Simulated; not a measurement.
# Molecular dynamics of C4H12AlCl

Input:

```yaml
crystal:
  periodic: [false, false, false]
  atoms:
    - { symbol: Al, position_ang: [-0.045914, 0.360836, -0.069028] }
    - { symbol: H, position_ang: [-0.150158, 0.695249, 1.491506] }
    - { symbol: C, position_ang: [1.731629, 0.358678, -0.948308] }
    - { symbol: H, position_ang: [1.867302, -0.62098, -1.407854] }
    - { symbol: H, position_ang: [1.680702, 1.039712, -1.798423] }
    - { symbol: C, position_ang: [2.958798, 0.703533, -0.066231] }
    - { symbol: H, position_ang: [3.679711, -0.107923, -0.054867] }
    - { symbol: H, position_ang: [3.476641, 1.582731, -0.436984] }
    - { symbol: H, position_ang: [2.700435, 0.907192, 0.96936] }
    - { symbol: C, position_ang: [-1.732491, 0.117552, -1.086643] }
    - { symbol: H, position_ang: [-2.277009, -0.719917, -0.647181] }
    - { symbol: H, position_ang: [-2.366344, 0.985228, -0.891634] }
    - { symbol: C, position_ang: [-1.609269, -0.092758, -2.605367] }
    - { symbol: H, position_ang: [-2.57992, -0.217784, -3.079267] }
    - { symbol: H, position_ang: [-1.123614, 0.75085, -3.088618] }
    - { symbol: H, position_ang: [-1.021001, -0.97531, -2.841749] }
    - { symbol: Cl, position_ang: [0.179114, -2.708331, 1.211308] }
    - { symbol: H, position_ang: [0.101787, -2.21256, 2.375182] }
basis:
  gaussian: { orbitals: "6-31G*" }
hamiltonian:
  xc: hf
md:
  timestep: 0.5
  n_steps: 200
  ensemble: nve
  temperature: 100.0
  initial_velocities: maxwell_boltzmann
  seed: 3829
```

Command:

```bash
$ dft run input.yaml --threads 2 --pin off --max-ram 3072MiB --backend cpu --events-out ev --progress --plain --runs-dir out
```

It starts at the highest image of a converged band, a first-order saddle point between two minima.

Output, in part (one step line in 4, the closing report, with atoms numbered from 0):

```
md step     0: t =     0.00 fs  T =   100.0 K  F+E_penalty+E_count = -23397.03290062 eV  E_kin = 0.206816 eV  conserved = -23396.82608463 eV  (33 SCF iters)
md step     4: t =     2.00 fs  T =    73.8 K  F+E_penalty+E_count = -23396.97802129 eV  E_kin = 0.152538 eV  conserved = -23396.82548298 eV  (25 SCF iters)
md step     8: t =     4.00 fs  T =    45.7 K  F+E_penalty+E_count = -23396.91980463 eV  E_kin = 0.094431 eV  conserved = -23396.82537406 eV  (24 SCF iters)
md step    12: t =     6.00 fs  T =    34.2 K  F+E_penalty+E_count = -23396.89625413 eV  E_kin = 0.070783 eV  conserved = -23396.82547109 eV  (25 SCF iters)
md step    16: t =     8.00 fs  T =    37.1 K  F+E_penalty+E_count = -23396.90199967 eV  E_kin = 0.076824 eV  conserved = -23396.82517580 eV  (25 SCF iters)
md step    20: t =    10.00 fs  T =    69.4 K  F+E_penalty+E_count = -23396.96947043 eV  E_kin = 0.143568 eV  conserved = -23396.82590289 eV  (25 SCF iters)
md step    24: t =    12.00 fs  T =    70.0 K  F+E_penalty+E_count = -23396.97039727 eV  E_kin = 0.144746 eV  conserved = -23396.82565109 eV  (25 SCF iters)
md step    28: t =    14.00 fs  T =    55.2 K  F+E_penalty+E_count = -23396.93962031 eV  E_kin = 0.114231 eV  conserved = -23396.82538968 eV  (25 SCF iters)
md step    32: t =    16.00 fs  T =    51.0 K  F+E_penalty+E_count = -23396.93115032 eV  E_kin = 0.105482 eV  conserved = -23396.82566801 eV  (25 SCF iters)
md step    36: t =    18.00 fs  T =    40.9 K  F+E_penalty+E_count = -23396.90983671 eV  E_kin = 0.084596 eV  conserved = -23396.82524029 eV  (24 SCF iters)
md step    40: t =    20.00 fs  T =    55.7 K  F+E_penalty+E_count = -23396.94077649 eV  E_kin = 0.115129 eV  conserved = -23396.82564705 eV  (24 SCF iters)
md step    44: t =    22.00 fs  T =    61.9 K  F+E_penalty+E_count = -23396.95376027 eV  E_kin = 0.128050 eV  conserved = -23396.82571072 eV  (25 SCF iters)
md step    48: t =    24.00 fs  T =    51.8 K  F+E_penalty+E_count = -23396.93237588 eV  E_kin = 0.107047 eV  conserved = -23396.82532852 eV  (25 SCF iters)
md step    52: t =    26.00 fs  T =    56.7 K  F+E_penalty+E_count = -23396.94294843 eV  E_kin = 0.117276 eV  conserved = -23396.82567207 eV  (25 SCF iters)
md step    56: t =    28.00 fs  T =    52.6 K  F+E_penalty+E_count = -23396.93416657 eV  E_kin = 0.108738 eV  conserved = -23396.82542836 eV  (26 SCF iters)
md step    60: t =    30.00 fs  T =    57.1 K  F+E_penalty+E_count = -23396.94368425 eV  E_kin = 0.118193 eV  conserved = -23396.82549099 eV  (24 SCF iters)
md step    64: t =    32.00 fs  T =    63.6 K  F+E_penalty+E_count = -23396.95735899 eV  E_kin = 0.131613 eV  conserved = -23396.82574616 eV  (25 SCF iters)
md step    68: t =    34.00 fs  T =    52.7 K  F+E_penalty+E_count = -23396.93440383 eV  E_kin = 0.109082 eV  conserved = -23396.82532162 eV  (25 SCF iters)
md step    72: t =    36.00 fs  T =    57.2 K  F+E_penalty+E_count = -23396.94391525 eV  E_kin = 0.118316 eV  conserved = -23396.82559935 eV  (25 SCF iters)
md step    76: t =    38.00 fs  T =    56.8 K  F+E_penalty+E_count = -23396.94299894 eV  E_kin = 0.117414 eV  conserved = -23396.82558527 eV  (25 SCF iters)
md step    80: t =    40.00 fs  T =    51.2 K  F+E_penalty+E_count = -23396.93128885 eV  E_kin = 0.105845 eV  conserved = -23396.82544385 eV  (25 SCF iters)
md step    84: t =    42.00 fs  T =    49.6 K  F+E_penalty+E_count = -23396.92825142 eV  E_kin = 0.102560 eV  conserved = -23396.82569131 eV  (25 SCF iters)
md step    88: t =    44.00 fs  T =    37.4 K  F+E_penalty+E_count = -23396.90263660 eV  E_kin = 0.077376 eV  conserved = -23396.82526051 eV  (24 SCF iters)
md step    92: t =    46.00 fs  T =    49.0 K  F+E_penalty+E_count = -23396.92684735 eV  E_kin = 0.101406 eV  conserved = -23396.82544179 eV  (24 SCF iters)
md step    96: t =    48.00 fs  T =    70.0 K  F+E_penalty+E_count = -23396.97038173 eV  E_kin = 0.144679 eV  conserved = -23396.82570285 eV  (25 SCF iters)
md step   100: t =    50.00 fs  T =    74.3 K  F+E_penalty+E_count = -23396.97931841 eV  E_kin = 0.153746 eV  conserved = -23396.82557204 eV  (24 SCF iters)
md step   104: t =    52.00 fs  T =    67.4 K  F+E_penalty+E_count = -23396.96512062 eV  E_kin = 0.139347 eV  conserved = -23396.82577393 eV  (26 SCF iters)
md step   108: t =    54.00 fs  T =    38.3 K  F+E_penalty+E_count = -23396.90453407 eV  E_kin = 0.079177 eV  conserved = -23396.82535708 eV  (24 SCF iters)
md step   112: t =    56.00 fs  T =    25.6 K  F+E_penalty+E_count = -23396.87806966 eV  E_kin = 0.052857 eV  conserved = -23396.82521300 eV  (34 SCF iters)
md step   116: t =    58.00 fs  T =    45.1 K  F+E_penalty+E_count = -23396.91874681 eV  E_kin = 0.093212 eV  conserved = -23396.82553488 eV  (25 SCF iters)
md step   120: t =    60.00 fs  T =    67.7 K  F+E_penalty+E_count = -23396.96551442 eV  E_kin = 0.139970 eV  conserved = -23396.82554481 eV  (25 SCF iters)
md step   124: t =    62.00 fs  T =    83.1 K  F+E_penalty+E_count = -23396.99768610 eV  E_kin = 0.171870 eV  conserved = -23396.82581598 eV  (25 SCF iters)
md step   128: t =    64.00 fs  T =    68.1 K  F+E_penalty+E_count = -23396.96655161 eV  E_kin = 0.140943 eV  conserved = -23396.82560877 eV  (25 SCF iters)
md step   132: t =    66.00 fs  T =    43.4 K  F+E_penalty+E_count = -23396.91504386 eV  E_kin = 0.089781 eV  conserved = -23396.82526309 eV  (24 SCF iters)
md step   136: t =    68.00 fs  T =    43.1 K  F+E_penalty+E_count = -23396.91459426 eV  E_kin = 0.089148 eV  conserved = -23396.82544623 eV  (26 SCF iters)
md step   140: t =    70.00 fs  T =    54.8 K  F+E_penalty+E_count = -23396.93885032 eV  E_kin = 0.113407 eV  conserved = -23396.82544294 eV  (34 SCF iters)
md step   144: t =    72.00 fs  T =    73.2 K  F+E_penalty+E_count = -23396.97707037 eV  E_kin = 0.151427 eV  conserved = -23396.82564302 eV  (25 SCF iters)
md step   148: t =    74.00 fs  T =    77.5 K  F+E_penalty+E_count = -23396.98606307 eV  E_kin = 0.160347 eV  conserved = -23396.82571601 eV  (26 SCF iters)
md step   152: t =    76.00 fs  T =    62.7 K  F+E_penalty+E_count = -23396.95514809 eV  E_kin = 0.129765 eV  conserved = -23396.82538331 eV  (24 SCF iters)
md step   156: t =    78.00 fs  T =    58.7 K  F+E_penalty+E_count = -23396.94686395 eV  E_kin = 0.121395 eV  conserved = -23396.82546868 eV  (25 SCF iters)
md step   160: t =    80.00 fs  T =    62.2 K  F+E_penalty+E_count = -23396.95404607 eV  E_kin = 0.128577 eV  conserved = -23396.82546866 eV  (25 SCF iters)
md step   164: t =    82.00 fs  T =    72.2 K  F+E_penalty+E_count = -23396.97478290 eV  E_kin = 0.149302 eV  conserved = -23396.82548046 eV  (24 SCF iters)
md step   168: t =    84.00 fs  T =    83.5 K  F+E_penalty+E_count = -23396.99848019 eV  E_kin = 0.172759 eV  conserved = -23396.82572125 eV  (34 SCF iters)
md step   172: t =    86.00 fs  T =    76.6 K  F+E_penalty+E_count = -23396.98384354 eV  E_kin = 0.158345 eV  conserved = -23396.82549829 eV  (25 SCF iters)
md step   176: t =    88.00 fs  T =    69.6 K  F+E_penalty+E_count = -23396.96941803 eV  E_kin = 0.143947 eV  conserved = -23396.82547153 eV  (25 SCF iters)
md step   180: t =    90.00 fs  T =    68.5 K  F+E_penalty+E_count = -23396.96716511 eV  E_kin = 0.141631 eV  conserved = -23396.82553451 eV  (25 SCF iters)
md step   184: t =    92.00 fs  T =    70.1 K  F+E_penalty+E_count = -23396.97035776 eV  E_kin = 0.144983 eV  conserved = -23396.82537501 eV  (24 SCF iters)
md step   188: t =    94.00 fs  T =    86.7 K  F+E_penalty+E_count = -23397.00496390 eV  E_kin = 0.179410 eV  conserved = -23396.82555412 eV  (25 SCF iters)
md step   192: t =    96.00 fs  T =   102.5 K  F+E_penalty+E_count = -23397.03763663 eV  E_kin = 0.212025 eV  conserved = -23396.82561201 eV  (26 SCF iters)
md step   196: t =    98.00 fs  T =   109.4 K  F+E_penalty+E_count = -23397.05186812 eV  E_kin = 0.226340 eV  conserved = -23396.82552769 eV  (34 SCF iters)
md step   200: t =   100.00 fs  T =   113.5 K  F+E_penalty+E_count = -23397.06045207 eV  E_kin = 0.234787 eV  conserved = -23396.82566467 eV  (34 SCF iters)
Total energy: -23397.06045207 eV, -859.8261125165 hartree
Atom 0 at    -0.064031     0.353423    -0.041363 Å, force    -0.316495     0.190942     0.102295 eV/Å
Atom 1 at    -0.196399     0.638453     1.534743 Å, force     0.030399    -0.002350    -0.114353 eV/Å
Atom 2 at     1.678580     0.511167    -0.963519 Å, force    -0.276666    -0.074241    -0.556284 eV/Å
Atom 3 at     1.690927    -0.331036    -1.663277 Å, force     0.120014     0.028880     0.049471 eV/Å
Atom 4 at     1.701059     1.390985    -1.620914 Å, force    -0.147261    -0.172048     0.184218 eV/Å
Atom 5 at     2.934670     0.504730    -0.115620 Å, force     1.148344     0.064340     0.528273 eV/Å
Atom 6 at     3.857167     0.350726    -0.691495 Å, force    -0.373520     0.143934     0.002796 eV/Å
Atom 7 at     3.067318     1.434980     0.433292 Å, force    -0.108490     0.100351    -0.171128 eV/Å
Atom 8 at     2.957446    -0.257120     0.656435 Å, force    -0.259804    -0.270579    -0.062551 eV/Å
Atom 9 at    -1.743743     0.055823    -1.090753 Å, force     0.617073    -0.112522    -0.016804 eV/Å
Atom 10 at    -2.241602    -0.830421    -0.679386 Å, force    -0.101510     0.317597    -0.141197 eV/Å
Atom 11 at    -2.387524     0.921921    -0.871343 Å, force     0.029697    -0.403753    -0.248303 eV/Å
Atom 12 at    -1.523720    -0.118555    -2.623185 Å, force    -0.978719     0.347491     0.600026 eV/Å
Atom 13 at    -2.483829    -0.158765    -3.147217 Å, force     0.270356    -0.031072     0.012776 eV/Å
Atom 14 at    -0.966871     0.709040    -3.032711 Å, force     0.139511     0.204518    -0.154866 eV/Å
Atom 15 at    -0.986690    -1.020656    -2.860225 Å, force     0.184262    -0.299311     0.030932 eV/Å
Atom 16 at     0.192973    -2.642565     1.222842 Å, force     0.029157    -0.086751    -0.063860 eV/Å
Atom 17 at     0.009375    -2.261287     2.416445 Å, force    -0.006347     0.054575     0.018558 eV/Å
Dipole moment:    -0.029242    -0.085271     0.234375 e Å
```

All steps were run. The conserved energy stayed within 0.052 meV per atom of its start (net change 0.023 meV per atom), so the integration is sound. A run of 0.1 ps of so small a system gives no equilibrium averages. The orbitals stay closed-shell, which can raise the energy where a bond breaks towards radicals; this wasn't checked here.

Between its relaxed ends the band would form Al1–Cl17, H2–H18 and break Al1–H2, Cl17–H18. These pairs go: Al1–Cl17 3.33 → 3.26 Å, H2–H18 3.05 → 3.04 Å, Al1–H2 1.60 → 1.61 Å, Cl17–H18 1.27 → 1.27 Å. In the last frame they stand as before the step (other bonds may differ from the relaxed reactants and products). It ends as C4H11Al + ClH. Pairs count as bonded within 1.25 times the sum of covalent radii (0.12 Å more for H–H).

Last frame:

```xyz
18
Properties=species:S:1:pos:R:3
Al -0.064 0.353 -0.041
H -0.196 0.638 1.535
C 1.679 0.511 -0.964
H 1.691 -0.331 -1.663
H 1.701 1.391 -1.621
C 2.935 0.505 -0.116
H 3.857 0.351 -0.692
H 3.067 1.435 0.433
H 2.957 -0.257 0.656
C -1.744 0.056 -1.091
H -2.242 -0.830 -0.679
H -2.388 0.922 -0.871
C -1.524 -0.119 -2.623
H -2.484 -0.159 -3.147
H -0.967 0.709 -3.033
H -0.987 -1.021 -2.860
Cl 0.193 -2.643 1.223
H 0.009 -2.261 2.416
```

Time of the run: 8.2 min on 2 threads of Arm Neoverse V1 (shared host), peak memory 0.3 GiB.
